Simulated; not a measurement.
The same path of ClGeH3O + H2 (8 atoms, charge 0, multiplicity 1) was run twice with different band settings. Lost on the way: Ge1–Cl2, H7–H8. Made: Ge1–H7, Cl2–H8.

Computed with RKS BHLYP-D4/def2-SVP.

Relaxed end points:

```xyz
8
Properties=species:S:1:pos:R:3
Ge -0.248 0.487 -0.092
Cl 0.162 0.556 2.035
H 1.095 0.676 -0.790
H -1.307 1.524 -0.421
O -0.958 -1.073 -0.460
H -0.457 -1.828 -0.154
H 0.888 -3.044 1.419
H 0.712 -2.380 1.730
```

```xyz
8
Properties=species:S:1:pos:R:3
Ge 0.479 -0.032 -0.305
Cl -0.444 -1.326 3.163
H 0.790 -0.097 -1.803
H -0.331 1.224 0.023
O -0.488 -1.482 0.123
H -1.291 -1.609 -0.378
H 1.731 -0.158 0.549
H -0.560 -1.602 1.895
```

Common settings: spring 5.0 eV/Å²; optimiser quadratic models (default); start path through a guess of the saddle point; force threshold 0.03 eV/Å; iteration limit 60; end points relaxed.

| run | movable images | climbing image |
| --- | --- | --- |
| 1 | 9 | yes |
| 2 | 1 | no |

Task: What does each run give, and how far can it be trusted?

Result: Run 1: converged after 23 iterations, highest image 2.220 eV above the first end. Neighbouring images differ by up to 1.5 eV, so the band resolves the path poorly. A vibrational analysis at the climbing image gives one clearly imaginary mode, 827i cm⁻¹: a first-order saddle point.
Run 2: converged after 15 iterations, highest image 0.389 eV above the first end. No image climbed, so the highest image needn't sit at the top of the path. A band with more images between the same ends climbed to 2.22 eV, so this one has probably stepped over the top. So few images can step over the top or miss a turn of the path.
The orbitals stay closed-shell, which can raise the energy where a bond breaks towards radicals; this wasn't checked here.

Wall time of the runs: BHLYP-D4/def2-SVP vibrational analysis, 69 s; BHLYP-D4/def2-SVP relaxation (2 runs, 8 atoms), 55 to 85 s each; BHLYP-D4/def2-SVP path search (2 runs, 8 atoms), 38 s to 7.6 min each. They ran on 2 threads of Arm Neoverse V1. Launch command: `dft run input.yaml --threads 2 --pin off --max-ram 3072MiB --backend cpu --events-out ev --progress --plain --runs-dir out`. The times give a sense of scale, and aren't a controlled comparison. The hosts were shared, so the times are rough. The program was a development build.
